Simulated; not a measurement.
Start from `C[CH](F)[GaH][NH2]` and change one atom or group to get `CC(F)[TeH]`.

PBE0-D4/def2-TZVP geometries, multiplicity 1. Each molecule was computed in one conformer, which needn't be the lowest.

Elements past krypton have def2 core potentials. Scalar relativity is left out up to krypton.

| property | `C[CH](F)[GaH][NH2]` |
| --- | --- |
| HOMO–LUMO gap (PBE0/def2-TZVPP) / eV | 6.75 |
| HOMO–LUMO gap (B3LYP/def2-TZVPP) / eV | 6.25 |
| size of the dipole moment (ωB97M-V/def2-TZVPP) / D | 1.05 |
| LUMO energy (PBE/def2-TZVPP) / eV | -1.35 |
| size of the dipole moment (B3LYP/def2-TZVPP) / D | 1.00 |
| HOMO–LUMO gap (ωB97M-V/def2-TZVPP) / eV | 10.73 |

Give the same properties after the change, and the shifts. (Best estimate.)

Computed: 
| property | `CC(F)[TeH]` | shift |
| --- | --- | --- |
| HOMO–LUMO gap (PBE0/def2-TZVPP) / eV | 5.35 | -1.40 |
| HOMO–LUMO gap (B3LYP/def2-TZVPP) / eV | 4.90 | -1.35 |
| size of the dipole moment (ωB97M-V/def2-TZVPP) / D | 1.86 | 0.81 |
| LUMO energy (PBE/def2-TZVPP) / eV | -1.77 | -0.42 |
| size of the dipole moment (B3LYP/def2-TZVPP) / D | 1.84 | 0.84 |
| HOMO–LUMO gap (ωB97M-V/def2-TZVPP) / eV | 9.33 | -1.40 |

With PBE0 the HOMO rises by 1.03 eV and the LUMO falls by 0.36 eV, so the gap narrows by about 1.39 eV. PBE moves the HOMO by 0.78 eV and ωB97M-V by 1.23 eV. Dipoles are sizes alone; their direction can turn.

B3LYP here is the variant with VWN-RPA as its local correlation; programs differ in this.

Spin–orbit coupling is left out; it splits and shifts lone-pair levels of the heavy atoms by tenths of an eV.

Positive LUMOs are unbound, so they and the gaps depend on the basis.

Wall times of runs on species here (9 to 12 atoms): PBE0-D4/def2-TZVPP single point (2 runs), 2.5 to 3.8 s each; B97M-V/def2-TZVPP single point, 6.5 s; wB97M-V/def2-TZVPP single point (2 runs), 8 to 14 s each; PBE0-D4/def2-TZVP relaxation (2 runs), 32 to 33 s each; PBE0-D4/def2-TZVP vibrational analysis, 2.1 min. They ran on 4 threads of Arm Neoverse V2 or virtual AMD Turin. The hosts were shared, and the program was a development build.
